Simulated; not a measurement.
Results of a calculation; reference values are marked as such.
Species: Pb II. Configuration: [Hg] 6p0.5 7p0.5 (fractional occupations, a model configuration). Code: a radial shooting solver on a logarithmic mesh with Libxc functionals. Model: scalar-relativistic Kohn-Sham, SOGGA, spin-polarised, spherical densities, point nucleus; open shells are filled with parallel spins first (spin-orbit coupling, left out, can overturn this in heavy ions).

Radial electron density D(r) = 4 pi r^2 rho(r):

| r (bohr) | D(r) (e/bohr) | spin D(r) |
|---|---|---|
| 0.001012 | 12.66 | -0.0000200 |
| 0.001197 | 16.07 | -0.0000250 |
| 0.001416 | 20.27 | -0.0000310 |
| 0.001674 | 25.41 | -0.0000378 |
| 0.001965 | 31.27 | -0.0000450 |
| 0.002324 | 38.55 | -0.0000526 |
| 0.00275 | 46.99 | -0.0000594 |
| 0.003253 | 56.56 | -0.0000634 |
| 0.003848 | 67.05 | -0.0000614 |
| 0.004552 | 78.08 | -0.0000483 |
| 0.005384 | 89.06 | -0.0000161 |
| 0.006369 | 99.16 | 0.0000473 |
| 0.007534 | 107.4 | 0.000159 |
| 0.008913 | 112.8 | 0.000343 |
| 0.01054 | 114.7 | 0.000628 |
| 0.01247 | 113.0 | 0.00105 |
| 0.01464 | 108.9 | 0.00159 |
| 0.01731 | 104.0 | 0.00233 |
| 0.02048 | 101.5 | 0.00320 |
| 0.02423 | 104.5 | 0.00408 |
| 0.02866 | 114.5 | 0.00475 |
| 0.0339 | 130.2 | 0.00488 |
| 0.0401 | 146.1 | 0.00414 |
| 0.04744 | 155.1 | 0.00240 |
| 0.05612 | 152.1 | 0.0000526 |
| 0.06639 | 138.9 | -0.00183 |
| 0.07853 | 125.1 | -0.00180 |
| 0.0929 | 122.2 | 0.000936 |
| 0.1099 | 132.6 | 0.00516 |
| 0.129 | 144.3 | 0.00758 |
| 0.1525 | 141.7 | 0.00578 |
| 0.1805 | 119.1 | 0.00108 |
| 0.2135 | 92.29 | -0.000365 |
| 0.2525 | 82.06 | 0.00537 |
| 0.2987 | 90.28 | 0.0126 |
| 0.3534 | 97.66 | 0.0111 |
| 0.418 | 87.56 | 0.00158 |
| 0.4945 | 63.77 | 0.0000166 |
| 0.5849 | 41.77 | 0.0169 |
| 0.6919 | 30.22 | 0.0372 |
| 0.8185 | 25.97 | 0.0331 |
| 0.9682 | 22.54 | 0.00154 |
| 1.136 | 17.73 | -0.0218 |
| 1.344 | 12.22 | 0.00186 |
| 1.59 | 7.753 | 0.0828 |
| 1.881 | 4.713 | 0.184 |
| 2.225 | 2.756 | 0.252 |
| 2.632 | 1.497 | 0.249 |
| 3.113 | 0.7195 | 0.188 |
| 3.683 | 0.2998 | 0.115 |
| 4.357 | 0.1215 | 0.0718 |
| 5.154 | 0.07802 | 0.0682 |
| 6.097 | 0.09284 | 0.0914 |
| 7.212 | 0.1020 | 0.102 |
| 8.463 | 0.07748 | 0.0775 |
| 10.01 | 0.03961 | 0.0396 |
| 11.84 | 0.01416 | 0.0142 |
| 14.01 | 0.003237 | 0.00324 |
| 16.57 | 0.0004393 | 0.000439 |

D(r) has 5 maxima, at r = 0.0105, 0.0498, 0.137, 0.353, 7.04 bohr, and minima at 0.0206, 0.0885, 0.251, 5.15 bohr, inside which lie 1.88, 11.01, 30.04, 80.54 electrons.

The run behind this took 0.54 s (wall time) on one thread (processor not recorded).
